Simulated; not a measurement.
Reactions of BH7OSi2, SMILES `B[SiH](O)[SiH3]`.

Gas-phase electronic energies from the program, PBE0-D4/def2-TZVP geometries. CCSD(T)/CBS adds triple-zeta CCSD(T) − MP2 to the extrapolated MP2 energy (def2 sets, frozen cores). This one scheme is used for every species. DFT in def2-TZVPP. B3LYP here is the variant with VWN-RPA as its local correlation; programs differ in this. For As, Br outer-core shells are correlated without core-valence functions, which leaves a few kJ/mol of doubt a bond. Scalar relativity is left out up to krypton. Each species was taken in one conformer, which may not be the lowest. Close contacts that the SMILES don't draw, and that count in the energies: H···Al 1.92 Å in `B[S][Al]([F])[F]`.

```
                                                                         reaction  CCSD(T)/CBS(def2) (eV)
`B[SiH](O)[SiH3]` + `[CH3][Al]([F])[SH]` → `[CH3][Al]([F])[S][SiH3]` + `B[SiH2]O`                   -0.60
                     `B[SiH](O)[SiH3]` + `[SiH3]S` → `BS[SiH3]` + `O[SiH2][SiH3]`                   -1.15
           `B[SiH](O)[SiH3]` + `CO[SiH](O)Br` → `CO[SiH](Br)O[SiH3]` + `B[SiH2]O`                   -1.05
                    `B[SiH](O)[SiH3]` + `OC[AsH2]` → `B[AsH]CO` + `O[SiH2][SiH3]`                   -0.47
                       `B[SiH](O)[SiH3]` + `CC(N)F` → `BNC(C)F` + `O[SiH2][SiH3]`                       ?
                                 `B[SiH](O)[SiH3]` + CH₃OH → `B[SiH](O)OC` + SiH₄                       ?
    `B[SiH](O)[SiH3]` + `[F][Al]([F])[SH]` → `B[S][Al]([F])[F]` + `O[SiH2][SiH3]`                       ?
                                `B[SiH](O)[SiH3]` + H–F → `O[SiH](F)[SiH3]` + BH₃                   -1.68
                                   `B[SiH](O)[SiH3]` + H₂ → `O[SiH2][SiH3]` + BH₃                   -0.32
                              `B[SiH](O)[SiH3]` + `BO` → `BO[SiH](O)[SiH3]` + BH₃                   -1.22
```

Task: Fill in the missing values. (Estimate.)

Result: The calculation gave: `B[SiH](O)[SiH3]` + `CC(N)F` → `BNC(C)F` + `O[SiH2][SiH3]`: -1.63 eV; `B[SiH](O)[SiH3]` + CH₃OH → `B[SiH](O)OC` + SiH₄: -1.14 eV; `B[SiH](O)[SiH3]` + `[F][Al]([F])[SH]` → `B[S][Al]([F])[F]` + `O[SiH2][SiH3]`: -1.19 eV.

Largest T1 diagnostic: 0.015, for `B[S][Al]([F])[F]`.

Wall times of runs on species here (2 to 13 atoms): PBE0-D4/def2-TZVPP single point (24 runs), 0.05 to 7 s each on 2 to 4 threads, plus one NVIDIA H100 GPU for one of the runs; CCSD(T)/def2-TZVPP single point (24 runs), 0.1 s to 8.5 min each on 2 to 4 threads, plus one NVIDIA H100 GPU for 3 of the runs; PBE0-D4/def2-TZVP relaxation (24 runs), 0.15 s to 7.6 min each on 2 to 4 threads, plus one NVIDIA H100 GPU for 2 of the runs; PBE0-D4/def2-TZVP vibrational analysis (19 runs), 0.15 s to 5 min each on 2 to 4 threads. They ran on various AMD EPYC, Arm Neoverse and Intel Xeon processors (where recorded). Some hosts and some GPUs were shared with other jobs. The program was a development build.
